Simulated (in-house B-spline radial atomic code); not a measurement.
## Ionising Bh⁸⁺ with different functionals

Computed with a radial B-spline atomic code at the basis-set limit: scalar-relativistic (spin-free X2C) Hamiltonian, Fermi nucleus of rms radius 5.97332 fm, spin-polarised at highest spin, spherical fractional occupations for the functionals, the average over the highest-spin determinants for Hartree-Fock. The ionisation energy is the difference of two self-consistent energies, [Rn] 5f13 → [Rn] 5f12, without Breit or QED terms; ε is the level of the shell that loses the electron (its least bound occupied spin orbital). There is no spin-orbit coupling in this Hamiltonian.

Hybrids are left out here: with spherical fractional occupations of an open shell their exact exchange keeps a self-interaction that integer-occupation calculations don't have.

| method | rung | ΔSCF (eV) | -ε(5f) (eV) |
| --- | --- | --- | --- |
| Hartree-Fock | Hartree-Fock | 154.50 | 157.61 |
| LDA VWN5 | LDA | 156.93 | 145.21 |
| LDA PW92 | LDA | 156.91 | 145.20 |
| LDA exchange-only | LDA | 154.70 | 143.02 |
| PBE | GGA | 156.65 | 144.94 |
| PBEsol | GGA | 156.68 | 144.97 |
| BLYP | GGA | ? | ? |
| RPBE | GGA | 156.61 | 144.90 |
| PW91 | GGA | 156.74 | 145.03 |
| BP86 | GGA | 156.74 | 145.03 |
| AM05 | GGA | 156.74 | 145.02 |
| OLYP | GGA | 157.52 | 145.79 |
| TPSS | meta-GGA | 156.58 | 144.89 |
| SCAN | meta-GGA | 156.74 | 145.12 |
| r2SCAN | meta-GGA | 157.12 | 145.50 |
| M06-L | meta-GGA | ? | ? |
| revTPSS | meta-GGA | 156.60 | 144.90 |

Question: What does M06-L give?

Answer: ΔSCF 157.17 eV, and -ε(5f) = 145.53 eV.

Question: What does BLYP give?

Answer: ΔSCF 156.28 eV, and -ε(5f) = 144.58 eV.

Question: How do they compare with the NIST value?

Answer: NIST lists 148 eV ± 2.2 (tabulated theory, ground level to ground level). Errors run from +6.50 to +9.52 eV. The correlated functionals all miss on the same side by more than they spread, so the cause is common to them (spin-orbit coupling, Breit-QED terms, multiplet and fine-structure energies, or a listed next ion that isn't the cheapest removal here) and closeness doesn't rank the functionals. Hartree-Fock also lacks correlation.

Run times: 17 timed runs behind this took 0.37 to 1 s of wall time each (median 0.43 s), on one thread (processor not recorded).
